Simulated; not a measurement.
Results of a calculation; reference values are marked as such.
Species: Co I. Configuration: [Ar] 3d6.5 4s2 4p0.5 (fractional occupations, a model configuration). Level of theory: scalar-relativistic Kohn-Sham, LDA (Slater exchange, Perdew-Wang correlation), spin-unpolarised, spherical densities, point nucleus (a radial shooting solver on a logarithmic mesh with Libxc functionals).

X-ray form factor f0, the Fourier transform of the density (f0(0) = 27):

sin(theta)/lambda (1/angstrom)  f0 (electrons)
0.05                                    26.281
0.1                                     24.611
0.15                                    22.696
0.2                                     20.850
0.25                                    19.131
0.3                                     17.525
0.4                                     14.634
0.5                                     12.230
0.6                                     10.359
0.8                                      7.989
1                                        6.743
1.25                                     5.763
1.5                                      4.924
2                                        3.418

The calculation behind this needed 0.13 s of wall time on one thread (processor not recorded).
